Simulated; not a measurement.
Values are calculated unless marked as measured or tabulated.
Species: Lr+. Configuration: [Rn] 5f14 7s2 (the NIST ground configuration). Level of theory: Dirac Kohn-Sham, BLYP, spin-unpolarised, spherical densities, finite nucleus; Fermi nuclear charge, rms radius 5.95 fm (estimated from 0.836 A^(1/3) + 0.57 fm) (a radial shooting solver on a logarithmic mesh with Libxc functionals).

Radial electron density D(r) = 4 pi r^2 rho(r):

```
   r/bohr * D(r) (the largest magnitude, 205, reaches the edge; | marks zero)
 0.002029 |                       *
 0.002772 |                               *
 0.003787 |                                      *
 0.005215 |                                           *
 0.007124 |                                             *
 0.009811 |                                           *
   0.0134 |                                       *
  0.01846 |                                        *
  0.02522 |                                                *
  0.03473 |                                                      *
  0.04744 |                                                 *
  0.06533 |                                            *
  0.08925 |                                                    *
   0.1229 |                                                 *
   0.1679 |                                    *
   0.2294 |                                        *
   0.3159 |                               *
   0.4316 |               *
   0.5944 |              *
    0.812 |          *
    1.118 |     *
    1.528 |  *
    2.104 |*
    2.874 *
    3.958 *
    5.407 *
    7.446 *
```

D(r) has 5 maxima, at r = 0.00696, 0.0356, 0.101, 0.243, 0.549 bohr, and minima at 0.0154, 0.0623, 0.175, 0.502 bohr, inside which lie 2.16, 10.72, 30.24, 64.18 electrons.

Time and hardware: the run behind this needed 0.26 s (wall time) on one thread (processor not recorded).
